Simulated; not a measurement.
Gas-phase electronic energies from the program, PBE0-D4/def2-TZVP geometries. CBS: MP2 limit from def2 TZ/QZ plus the TZ coupled-cluster correction, frozen cores. DFT in def2-TZVPP. B3LYP here is the variant with VWN-RPA as its local correlation; programs differ in this.

`C#C[SiH](Cl)Cl` + `FC1C=CC1` → `C#C[Si](F)(Cl)Cl` + `C1=CCC1`  (formal exchange of groups at the Si–H bond)

```csv
level,ΔE (eV)
BLYP-D4,-2.09
B3LYP-D4,-2.13
r2SCANh-D4,-2.18
ωB97M-V,-2.15
B2PLYP,-2.17
r2SCANh,-2.17
RPA@PBE/def2-TZVPP,-2.08
CCSD(T)/def2-TZVPP,-2.18
```

What does CCSD(T)/CBS give? (Estimate.)

The calculation gave: -2.21 eV. The listed levels differ from it by 0.12, 0.08, 0.03, 0.06, 0.04, 0.04, 0.13, 0.03 eV.

What do rigid-rotor, harmonic-oscillator terms from PBE0-D4/def2-TZVP frequencies (298.15 K, 1 bar) make of the CCSD(T)/CBS value? (Best estimate.)

The program gave: ΔZPE = +0.05 eV, ΔH = -2.15 eV, ΔS = -8 J/(mol·K), ΔG = -2.13 eV.

Largest T1 diagnostic among the species: 0.011.

In def2-TZVPP, CCSD(T) changes the Hartree–Fock value by −0.05 eV (the triples alone add +0.01 eV) and MP2 changes it by −0.15 eV. From BLYP to BHLYP (50 % exact exchange), in def2-TZVPP and without D4, ΔE moves by −0.10 eV. At CCSD(T), def2-SVP lies +0.23 eV from the extrapolated value and def2-TZVPP +0.03 eV.

CCSD(T)/CBS has its own doubt, a few kJ/mol and more with outer-core shells, so smaller differences from it don't rank the levels.

Wall times of runs on species here (7 to 10 atoms): BLYP-D4/def2-TZVPP single point (4 runs), 1.1 to 5.5 s each; B3LYP-D4/def2-TZVPP single point (4 runs), 2.5 to 13 s each; wB97M-V/def2-TZVPP single point (4 runs), 5 to 27 s each; PBE0-D4/def2-TZVP vibrational analysis (4 runs), 66 s to 4.8 min each. They ran on 2 to 4 threads (processor not recorded). The program was a development build.
